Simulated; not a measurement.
Q: Ionisation ladder of americium, from Am22+ to Am43+. Each ion is in the ground configuration listed by NIST, and IE = E(next ion) - E(this ion). Calculated with a radial shooting solver on a logarithmic mesh with Libxc functionals: Dirac Kohn-Sham, exchange-only PBE, spin-unpolarised, spherical densities, finite nucleus; open shells fill j = l - 1/2 first; Fermi nuclear charge, rms radius 5.9048 fm.

| species | configuration | IE, Delta-SCF (eV) | -e(HOMO) (eV) | HOMO |
|---|---|---|---|---|
| Am22+ | [Xe] 4f14 5d5 | 570.33 | 555.13 | 5d5/2 |
| Am23+ | [Xe] 4f14 5d4 | ? | 599.17 | 5d3/2 |
| Am24+ | [Xe] 4f14 5d3 | 646.60 | 630.69 | 5d3/2 |
| Am25+ | [Xe] 4f14 5d2 | ? | 662.58 | 5d3/2 |
| Am26+ | [Xe] 4f14 5d1 | 711.10 | 694.83 | 5d3/2 |
| Am27+ | [Xe] 4f14 | 855.28 | 838.11 | 5p3/2 |
| Am28+ | [Kr] 4d10 4f14 5s2 5p5 | 889.78 | 872.48 | 5p3/2 |
| Am29+ | [Kr] 4d10 4f14 5s2 5p4 | 924.54 | 907.12 | 5p3/2 |
| Am30+ | [Kr] 4d10 4f14 5s2 5p3 | 959.56 | 942.01 | 5p3/2 |
| Am31+ | [Kr] 4d10 4f14 5s2 5p2 | 1085.5 | 1066.3 | 5p1/2 |
| Am32+ | [Kr] 4d10 4f14 5s2 5p1 | 1124.2 | 1104.8 | 5p1/2 |
| Am33+ | [Kr] 4d10 4f14 5s2 | 1236.6 | 1216.7 | 5s1/2 |
| Am34+ | [Kr] 4d10 4f14 5s1 | 1276.6 | 1256.5 | 5s1/2 |
| Am35+ | [Kr] 4d10 4f14 | 1506.6 | 1473.0 | 4f7/2 |
| Am36+ | [Kr] 4d10 4f13 | 1574.5 | 1540.4 | 4f7/2 |
| Am37+ | [Kr] 4d10 4f12 | 1643.5 | 1608.8 | 4f7/2 |
| Am38+ | [Kr] 4d10 4f11 | 1713.5 | 1678.3 | 4f7/2 |
| Am39+ | [Kr] 4d10 4f10 | 1784.6 | 1748.9 | 4f7/2 |
| Am40+ | [Kr] 4d10 4f9 | ? | 1820.5 | 4f7/2 |
| Am41+ | [Kr] 4d10 4f8 | 1930.0 | 1893.2 | 4f7/2 |
| Am42+ | [Kr] 4d10 4f7 | 2004.2 | 1966.9 | 4f7/2 |
| Am43+ | [Kr] 4d10 4f6 | ? | 2059.4 | 4f5/2 |

Estimate the withheld Delta-SCF values.

A: Am23+: 614.90 eV (NIST 616); Am25+: 678.67 eV (NIST 680); Am40+: 1856.8 eV (NIST 1820); Am43+: 2097.6 eV (NIST 2070).

Beside tabulated values, note that spin-unpolarised runs miss the spin-polarisation part of the exchange energy of open shells.

Run times: 23 timed runs behind this needed 0.11 to 0.16 s of wall time each (median 0.13 s), on one thread (processor not recorded).
